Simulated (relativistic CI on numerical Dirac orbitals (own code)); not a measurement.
# Sensitivity of the levels of Sg⁸⁶⁺ to α and to the nuclear radius

These numbers are calculated, not measured: Dirac-Coulomb-Breit CI, KLI orbitals optimised for each configuration, derivatives by finite differences, unscaled Slater integrals, QED left out (own radial code, finite nucleus).

CI space (outside the closed core [Ne]): 3s2 3p6 3d2, 3s2 3p5 3d3, 3s 3p6 3d3, 3s2 3p6 3d 4s, 3s2 3p6 3d 4p, 3s2 3p6 4s2. Double excitations out of closed p, d and f shells are left out; levels of such configurations are missing from the list, as are those of other unlisted configurations, and high levels can miss mixing partners.

With x = (α/α₀)² − 1 an excitation energy changes as ω = ω₀ + qx; K = 2q/ω₀ is the relative enhancement. Terms are leading LS components, so labels can repeat. The field-shift factor is F = δν/δ⟨r²⟩ for the transition from the lowest level.

Lowest level 3s2 3p6 3d2 3F_2.

| Level | ω₀ (cm⁻¹) | q (cm⁻¹) | K | F (GHz/fm²) |
| --- | --- | --- | --- | --- |
| 3s2 3p6 3d2 3P_0 | 334341 | 49710 | 0.297 | 16.9 |
| 3s2 3p6 3d2 3F_3 | 3186539 | 3.383e+06 | 2.12 | 589 |
| 3s2 3p6 3d2 3P_2 | 3321452 | 3.389e+06 | 2.04 | 587 |
| 3s2 3p6 3d2 1G_4 | 3357863 | 3.367e+06 | 2.01 | 593 |
| 3s2 3p6 3d2 3P_1 | 3402625 | 3.42e+06 | 2.01 | 591 |
| 3s2 3p5 3d3 3D°_2 | 3621573 | 457700 | 0.253 | 463 |
| 3s2 3p5 3d3 3P°_1 | 3721947 | 486800 | 0.262 | 470 |
| 3s2 3p5 3d3 3F°_3 | 3741738 | 443500 | 0.237 | 466 |
| 3s2 3p5 3d3 3P°_0 | 3749620 | 483700 | 0.258 | 470 |
| 3s2 3p6 3d2 3F_4 | 6472445 | 6.767e+06 | 2.09 | 1180 |
| 3s2 3p6 3d2 1D_2 | 6598972 | 6.794e+06 | 2.06 | 1180 |
| 3s2 3p5 3d3 5F°_3 | 6677697 | 3.819e+06 | 1.14 | 1050 |
| 3s2 3p5 3d3 5G°_4 | 6743665 | 3.802e+06 | 1.13 | 1050 |

At this charge energies of transitions that change n are usually good to better than 1 %, and those within a shell (Δn = 0) to a few per cent.
